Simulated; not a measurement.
U49+, configuration [Kr] 4d7 (the NIST ground configuration).

Calculated with a radial shooting solver on a logarithmic mesh with Libxc functionals: Dirac Kohn-Sham, BLYP, spin-unpolarised, spherical densities, finite nucleus; open shells fill j = l - 1/2 first; Fermi nuclear charge, rms radius 5.8571 fm.

Energy parts (hartree):
| part | energy |
|---|---|
| total | -26401.1650 |
| kinetic | 32643.3472 |
| electron-nucleus | -64238.1126 |
| Hartree | 5574.3661 |
| exchange-correlation | -380.7658 |

Orbitals (lengths in bohr, moments of r in powers of bohr):
orbital,occ.,eigenvalue (hartree),<r^2>,small-component weight
1s1/2,2,-4338.677,0.0002621,1.27e-01
2s1/2,2,-882.2780,0.003859,3.00e-02
2p1/2,2,-854.8086,0.002655,3.02e-02
2p3/2,4,-714.1118,0.003818,2.55e-02
3s1/2,2,-286.8856,0.02454,1.05e-02
3p1/2,2,-274.4638,0.02200,1.04e-02
3p3/2,4,-241.3716,0.02778,9.11e-03
3d3/2,4,-221.7420,0.02078,8.95e-03
3d5/2,6,-214.9954,0.02230,8.62e-03
4s1/2,2,-128.2814,0.1003,4.45e-03
4p1/2,2,-122.7095,0.09804,4.38e-03
4p3/2,4,-112.1921,0.1167,3.94e-03
4d3/2,4,-103.5173,0.1091,3.77e-03
4d5/2,3,-101.3895,0.1142,3.66e-03

The highest occupied level is 4d5/2 at -2758.9 eV. Summed over all electrons, <r^2> = 2.092 bohr^2, which gives a Langevin (diamagnetic) susceptibility term of -1.66 x 10^-6 cm^3/mol. The density falls to 0.001 e/bohr^3 at r = 0.88 bohr. The electron density at the nucleus is 6.135e+06 e/bohr^3.

The run behind this took 0.09 s on one thread (processor not recorded).
